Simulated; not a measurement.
`NC1O[SiH2]1` + H–F → `FC1O[SiH2]1` + NH₃  (substitution at a C–N bond)

Gas-phase electronic energies from the program, PBE0-D4/def2-TZVP geometries. CBS: MP2 limit from def2 TZ/QZ plus the TZ coupled-cluster correction, frozen cores. This one scheme is used for every species. DFT in def2-TZVPP. One conformer a species, not always the lowest.

`NC1O[SiH2]1`:

Cartesian coordinates in Å:
```
N 0.166 1.501 -0.330
C 0.493 0.141 -0.350
O -0.552 -0.828 -0.868
Si -0.203 -1.148 0.717
H 0.078 1.894 -1.259
H -0.663 1.715 0.205
H 1.429 -0.046 -0.873
H 0.495 -2.413 1.042
H -1.245 -0.817 1.718
```

H–F:

Cartesian coordinates in Å:
```
F 0.060 -0.265 0.371
H -0.060 0.265 -0.371
```

`FC1O[SiH2]1`:

Z-matrix (Å, degrees):
```
C
O 1 1.418
Si 1 1.819 2 61.0
F 1 1.360 2 112.6 3 113.9
H 1 1.089 2 113.7 3 -121.2
H 3 1.476 1 120.6 2 99.0
H 3 1.478 1 123.6 2 -96.1
```

NH₃:

Cartesian coordinates in Å:
```
N 0.115 0.240 -0.093
H 0.811 -0.380 0.302
H -0.576 0.409 0.628
H -0.349 -0.269 -0.836
```

CCSD(T)/CBS gives +6.2 kcal/mol.

(1) Another level gave +2.9 kcal/mol. Which?
A. BHLYP/def2-TZVPP
B. BHLYP-D4/def2-TZVPP
C. SCS-MP2/def2-TZVPP
D. CCSD/def2-TZVPP

Largest T1 diagnostic among the species: 0.015.

## Answers

(1) A. BHLYP 2.9, BHLYP-D4 3.9, CCSD/def2-TZVPP 5.0, SCS-MP2/def2-TZVPP 6.0 kcal/mol.

From r2SCAN to r2SCAN0 (25 % exact exchange), in def2-TZVPP and without D4, ΔE moves by +0.8 kcal/mol. Leaving LDA and LC-ωPBE aside and taking each functional with its dispersion term where it has one, the values, not all of them listed here, spread over 3.4 kcal/mol, from B97M-V to PBE-QIDH. LDA lies +1.5 kcal/mol from PBE without D4. The D4 term adds +1.3 kcal/mol with B3LYP and +0.7 kcal/mol with PBE0; it sums over pairs of atoms, weighted by their polarisabilities, and B3LYP, whose exchange is more repulsive, gets the larger term.

B3LYP here is the variant with VWN-RPA as its local correlation; programs differ in this.

CCSD(T)/CBS has its own doubt, a few kJ/mol and more with outer-core shells, so smaller differences from it don't rank the levels.

Wall times of runs on species here (2 to 9 atoms): PBE0-D4/def2-TZVPP single point (4 runs), 0.15 to 3.1 s each; BHLYP-D4/def2-TZVPP single point (4 runs), 0.2 to 3.2 s each; LC-wPBE/def2-TZVPP single point (3 runs), 0.75 to 2.9 s each; PBE0-D4/def2-TZVP relaxation (4 runs), 0.76 to 26 s each; CCSD(T)/def2-TZVPP single point (4 runs), 0.25 to 77 s each; PBE0-D4/def2-TZVP vibrational analysis (4 runs), 1.2 s to 2 min each. They ran on 2 threads of AMD EPYC 7R13 or Arm Neoverse V1 (where recorded). Some hosts were shared, and the program was a development build.
